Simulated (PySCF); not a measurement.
Telling isomers of C₅H₁₃OPSi₂ apart by NMR

Computational details: structure optimised with GFN2-xTB, shieldings: GIAO PBE0/pcSseg-1, in PySCF (single conformer, relativity neglected, averaged over atoms made equivalent by symmetry, fast rotation or ring inversion, gas phase).

Scale: ¹H, ¹³C vs TMS (reference shieldings calculated alike). Splittings of carbon signals by F and P are missing where no couplings were computed. Where no couplings were computed, multiplicities follow the n + 1 count of equivalent neighbours, and m marks all less simple cases (inequivalent or close neighbours, rings, F or P nearby). Shifts are as computed. Against solution values, carbons near 30 ppm lie about +3 ppm off and those near 130 ppm about +5 ppm. Of 1211 compounds with measured shifts, 218 miss one by over three times the rms of a fit or turn the order of signals round; such compounds aren't used in these exercises. OH and NH positions are gas-phase values without hydrogen bonding to other molecules.

(1) Tabulate the signals of `C#C[SiH2][Si@@H](P)OC(C)C`, `C[Si@@](O)([SiH2]P)C1=CCC1` and their relative energies.

(2) What is the quickest way to tell C#C[SiH2][Si@@H](P)OC(C)C from C[Si@@](O)([SiH2]P)C1=CCC1?

## Answers

(1) 
```tsv
SMILES	carbon types	δC	δH	E rel. (kcal/mol)
C#C[SiH2][Si@@H](P)OC(C)C	1×C 2×CH 2×CH3	105.6, 84.0, 70.6, 28.1, 26.7	5.86 (m, 1H), 4.47 (m, 1H), 4.33 (m, 1H), 3.99 (m, 1H), 1.82 (m, 1H), 1.19 (d, 3H), 1.14 (m, 2H), 1.12 (d, 3H)	24.1
C[Si@@](O)([SiH2]P)C1=CCC1	1×C 1×CH 2×CH2 1×CH3	161.7, 161.2, 34.6, 33.6, 3.3	7.03 (m, 1H), 3.82 (m, 1H), 3.64 (m, 1H), 2.81 (m, 1H), 2.77 (m, 1H), 2.54 (m, 1H), 2.49 (m, 1H), 1.22 (br s, 1H), 1.00 (m, 2H), 0.29 (s, 3H)	0.0
```

Energies are electronic energies at PBE0/pcSseg-1 on these geometries, without zero-point or thermal terms, each for the one conformer computed, which needn't be the lowest.

(2) Both give the same number of carbon signals, but DEPT or the intensities differ. The first has an alkyne carbon (C) at 84.0 ppm, the second a fully substituted alkene carbon (C) at 161.7 ppm. Their most deshielded carbons lie at 105.6 and 161.7 ppm. In the proton spectra the most deshielded non-exchanging signals are 5.86 (m, 1H) and 7.03 (m, 1H).

Cost: of two timed runs behind this (PBE0/pcSseg-1 NMR shielding; inputs of 22 atoms), the shorter needed 2.7 min of wall time and the longer 3.6 min, on one thread of Intel Xeon at 2.5 GHz. The hosts were shared, so the times are rough.
